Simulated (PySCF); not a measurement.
Parent: `[CH3:1][C:2](=[O:3])[B:4]1[NH:5][BH:6][NH:7][BH:8][NH:9]1` with C1–C2–B4–N5 -1°, C2H8B3N3O.

Method used: PBE0-D3(BJ)/def2-SVP geometry optimisation, gas phase in PySCF. One conformer each, not checked by frequencies here.

```csv
coordinate of the parent,value
C1–C2,1.508 Å
C2=O3,1.217 Å
C2–B4,1.613 Å
B4–N5,1.425 Å
N5–B6,1.431 Å
B6–N7,1.425 Å
N7–B8,1.430 Å
B8–N9,1.423 Å
B4–N9,1.418 Å
C1–C2–O3,121.0°
C1–C2–B4,120.9°
O3–C2–B4,118.1°
C2–B4–N5,124.6°
C2–B4–N9,116.9°
N5–B4–N9,118.6°
B4–N5–B6,121.6°
N5–B6–N7,117.4°
B6–N7–B8,123.2°
N7–B8–N9,116.8°
B4–N9–B8,122.6°
```

How does the shared frame change in `[CH3:1][C:2](=[O:3])[B:4]1[NH:5][BH:6][N:7]([OH:8])[BH:9][NH:10]1` with C1–C2–B4–N5 180°, B6–N7–O8–H -2°, C2H8B3N3O2? Atoms pair as C1 = C1, C2 = C2, O3 = O3, B4 = B4, N5 = N10, B6 = B9, N7 = N7, B8 = B6, N9 = N5 (parent first).

| parent | relative | value in the relative | change |
| --- | --- | --- | --- |
| C1–C2 | C1–C2 | 1.508 Å | 0.000 |
| C2=O3 | C2=O3 | 1.218 Å | +0.001 |
| C2–B4 | C2–B4 | 1.611 Å | -0.002 |
| B4–N5 | B4–N10 | 1.423 Å | -0.002 |
| N5–B6 | N10–B9 | 1.431 Å | 0.000 |
| B6–N7 | B9–N7 | 1.427 Å | +0.002 |
| N7–B8 | N7–B6 | 1.426 Å | -0.004 |
| B8–N9 | B6–N5 | 1.419 Å | -0.004 |
| B4–N9 | B4–N5 | 1.419 Å | +0.001 |
| C1–C2–O3 | C1–C2–O3 | 121.0° | 0.0 |
| C1–C2–B4 | C1–C2–B4 | 121.0° | +0.1 |
| O3–C2–B4 | O3–C2–B4 | 118.0° | -0.1 |
| C2–B4–N5 | C2–B4–N10 | 125.2° | +0.6 |
| C2–B4–N9 | C2–B4–N5 | 116.8° | -0.1 |
| N5–B4–N9 | N10–B4–N5 | 118.0° | -0.6 |
| B4–N5–B6 | B4–N10–B9 | 122.6° | +1.0 |
| N5–B6–N7 | N10–B9–N7 | 116.4° | -1.0 |
| B6–N7–B8 | B9–N7–B6 | 123.4° | +0.2 |
| N7–B8–N9 | N7–B6–N5 | 117.2° | +0.4 |
| B4–N9–B8 | B4–N5–B6 | 122.5° | -0.1 |

Of the parent's bonds, N7–B8 and B8–N9 change most and about equally (-0.004 Å). Bonds of the relative outside the shared frame: N7–O8 1.388 Å.

How does the shared frame change in `[CH2:1]=[CH:2][N:3]1[BH:4][NH:5][B:6]([C:7]([CH3:8])=[O:9])[NH:10][BH:11]1` with C1–C2–N3–B4 175°, N5–B6–C7–C8 1°, C4H10B3N3O? Atoms pair as C1 = C8, C2 = C7, O3 = O9, B4 = B6, N5 = N5, B6 = B4, N7 = N3, B8 = B11, N9 = N10 (parent first).

```
  parent    relative  value in the relative  change
   C1–C2       C8–C7                1.507 Å  -0.001
   C2=O3       C7=O9                1.218 Å  +0.001
   C2–B4       C7–B6                1.612 Å  -0.001
   B4–N5       B6–N5                1.422 Å  -0.003
   N5–B6       N5–B4                1.426 Å  -0.005
   B6–N7       B4–N3                1.438 Å  +0.013
   N7–B8      N3–B11                1.447 Å  +0.017
   B8–N9     B11–N10                1.419 Å  -0.004
   B4–N9      B6–N10                1.417 Å  -0.001
C1–C2–O3    C8–C7–O9                 121.1°    +0.1
C1–C2–B4    C8–C7–B6                 120.9°     0.0
O3–C2–B4    O9–C7–B6                 118.0°    -0.1
C2–B4–N5    C7–B6–N5                 125.2°    +0.6
C2–B4–N9   C7–B6–N10                 117.3°    +0.4
N5–B4–N9   N5–B6–N10                 117.6°    -1.0
B4–N5–B6    B6–N5–B4                 121.7°    +0.1
N5–B6–N7    N5–B4–N3                 119.4°    +2.0
B6–N7–B8   B4–N3–B11                 119.8°    -3.4
N7–B8–N9  N3–B11–N10                 118.0°    +1.2
B4–N9–B8  B6–N10–B11                 123.4°    +0.8
```

Of the parent's bonds, N7–B8 changes most (+0.017 Å). Bonds of the relative outside the shared frame: C1=C2 1.335, C2–N3 1.411 Å.

Cost: 3 timed runs behind this (PBE0-D3(BJ)/def2-SVP geometry optimisation; inputs of 17 to 21 atoms) needed 55 s to 4.5 min of wall time each, on one thread of Intel Xeon 6975P-C or Intel Xeon Platinum 8488C. The hosts were shared with other jobs, which can slow a run.
